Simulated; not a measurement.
Reaction (isomerisation): `C[C](=O)[GaH][SiH3]` → `C=[CH][Ga]([OH])[SiH3]`

Calculated with an electronic-structure code (gas phase, PBE0-D4/def2-TZVP geometries, no zero-point term in ΔE). CBS: MP2 limit from def2 TZ/QZ plus the TZ coupled-cluster correction, frozen cores. DFT in def2-TZVPP. HSE06 is defined as in plane-wave codes. For Ga outer-core shells are correlated without core-valence functions, which leaves a few kJ/mol of doubt a bond. Scalar relativity is left out up to krypton. One conformer a species, not always the lowest.

`C[C](=O)[GaH][SiH3]`:

Cartesian coordinates in Å:
```
C 2.328 0.426 -0.428
C 1.206 -0.229 0.301
O 1.235 -1.402 0.635
Ga -0.593 0.259 1.011
Si -2.509 -0.315 -0.325
H 3.146 -0.274 -0.609
H 1.952 0.825 -1.376
H 2.682 1.283 0.153
H -0.638 0.676 2.523
H -2.117 -1.070 -1.547
H -3.509 -1.121 0.427
H -3.183 0.940 -0.766
```

`C=[CH][Ga]([OH])[SiH3]`:

Cartesian coordinates in Å:
```
C -0.252 0.824 2.083
C 0.661 0.010 1.555
Ga 0.566 -0.505 -0.327
O 1.824 -1.606 -0.986
Si -1.086 0.176 -1.934
H -0.230 1.131 3.126
H -1.073 1.227 1.494
H 1.455 -0.354 2.206
H 2.485 -1.879 -0.347
H -1.803 -1.007 -2.481
H -2.098 1.082 -1.323
H -0.447 0.901 -3.066
```

```csv
level,ΔE (kJ/mol),difference from CCSD(T)/CBS
B97M-V,-81.1,30.1
PBE0-D4,-88.1,23.1
CAM-B3LYP-D4,-95.5,15.7
r2SCAN,-87.0,24.2
HSE06,-87.4,23.8
HF/def2-SVP,-90.3,20.9
CCSD(T)/def2-SVP,-83.5,27.7
MP2/def2-TZVPP,-115.6,-4.4
CCSD(T)/def2-TZVPP,-107.3,3.9
MP2/CBS(def2),-119.5,-8.3
CCSD(T)/CBS,-111.2,0
```

Problem. What do rigid-rotor, harmonic-oscillator terms from PBE0-D4/def2-TZVP frequencies (298.15 K, 1 bar) make of the CCSD(T)/CBS value? (Best estimate.)

Solution. The calculation gave: ΔZPE = +8.9 kJ/mol, ΔH = -102.7 kJ/mol, ΔS = -7 J/(mol·K), ΔG = -100.6 kJ/mol. Modes under 50 cm⁻¹ make the entropy rough.

Largest T1 diagnostic among the species: 0.017.

From PBE to PBE0 (25 % exact exchange), in def2-TZVPP and without D4, ΔE moves by −10.3 kJ/mol. Leaving LDA and LC-ωPBE aside and taking each functional with its dispersion term where it has one, the values, not all of them listed here, spread over 27.1 kJ/mol, from BHLYP-D4 to revPBE-D4. At CCSD(T), def2-SVP lies +27.7 kJ/mol from the extrapolated value and def2-TZVPP +3.9 kJ/mol.

CCSD(T)/CBS has its own doubt, a few kJ/mol and more with outer-core shells, so smaller differences from it don't rank the levels.

Wall times of runs on species here (12 atoms): revPBE-D4/def2-TZVPP single point (2 runs), 1.4 to 2.6 s each; LC-wPBE/def2-TZVPP single point (2 runs), 2 to 3.5 s each; BHLYP-D4/def2-TZVPP single point (2 runs), 2.5 to 4.8 s each; B97M-V/def2-TZVPP single point (2 runs), 5.5 to 13 s each; PBE0-D4/def2-TZVP relaxation (2 runs), 66 s to 2.1 min each; CCSD(T)/def2-TZVPP single point (2 runs), 2.4 to 6.4 min each. They ran on 4 threads of Arm Neoverse V2 or Intel Xeon Platinum 8581C. The hosts were shared, so the times are rough. The program was a development build.
